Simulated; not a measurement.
All-electron atom: Hs VI in [Rn] 5f14 6d3. Calculated with a radial shooting solver on a logarithmic mesh with Libxc functionals: Dirac Kohn-Sham, BLYP, spin-unpolarised, spherical densities, finite nucleus; open shells are shared between the two j in proportion to 2j + 1; Fermi nuclear charge, rms radius 5.97 fm (estimated from 0.836 A^(1/3) + 0.57 fm).

Unscreened Slater integrals over Kohn-Sham orbitals (eV). Large and small components are both included. Empty in this configuration: 7s1/2.

F0(6d5/2,6d5/2): 14.075
F2(6d5/2,6d5/2): 7.6806
F4(6d5/2,6d5/2): 5.2144
F0(6d5/2,6d3/2): 14.391
F2(6d5/2,6d3/2): 7.8270
G2(6d5/2,6d3/2): 7.7944
G4(6d5/2,6d3/2): 5.2927
F0(6d5/2,6p3/2): 15.726
F2(6d5/2,6p3/2): 8.0462
G1(6d5/2,6p3/2): 9.3329
G3(6d5/2,6p3/2): 5.9139
F0(6d5/2,5f7/2): 17.295
F2(6d5/2,5f7/2): 5.4241
F4(6d5/2,5f7/2): 2.7645
G1(6d5/2,5f7/2): 2.0281
G3(6d5/2,5f7/2): 1.7919
G5(6d5/2,5f7/2): 1.4357
F0(6d5/2,7s1/2): 12.069
G2(6d5/2,7s1/2): 4.3692
F0(6d3/2,6d3/2): 14.737
F2(6d3/2,6d3/2): 8.0264
F0(6d3/2,6p3/2): 16.222
F2(6d3/2,6p3/2): 8.4890
G1(6d3/2,6p3/2): 10.250
G3(6d3/2,6p3/2): 6.4768
F0(6d3/2,5f7/2): 18.008
F2(6d3/2,5f7/2): 5.9335
G3(6d3/2,5f7/2): 2.1016
G5(6d3/2,5f7/2): 1.6663
F0(6d3/2,7s1/2): 12.231
G2(6d3/2,7s1/2): 3.9534
F0(6p3/2,6p3/2): 18.471
F2(6p3/2,6p3/2): 10.178
F0(6p3/2,5f7/2): 21.638
F2(6p3/2,5f7/2): 8.6958
G2(6p3/2,5f7/2): 4.2735
G4(6p3/2,5f7/2): 3.3872
F0(6p3/2,7s1/2): 12.890
G1(6p3/2,7s1/2): 2.0573
F0(5f7/2,5f7/2): 30.415
F2(5f7/2,5f7/2): 15.420
F4(5f7/2,5f7/2): 10.231
F6(5f7/2,5f7/2): 7.5813
F0(5f7/2,7s1/2): 13.789
G3(5f7/2,7s1/2): 0.79367
F0(7s1/2,7s1/2): 10.965

The calculation behind this took 0.23 s of wall time on one thread (processor not recorded).
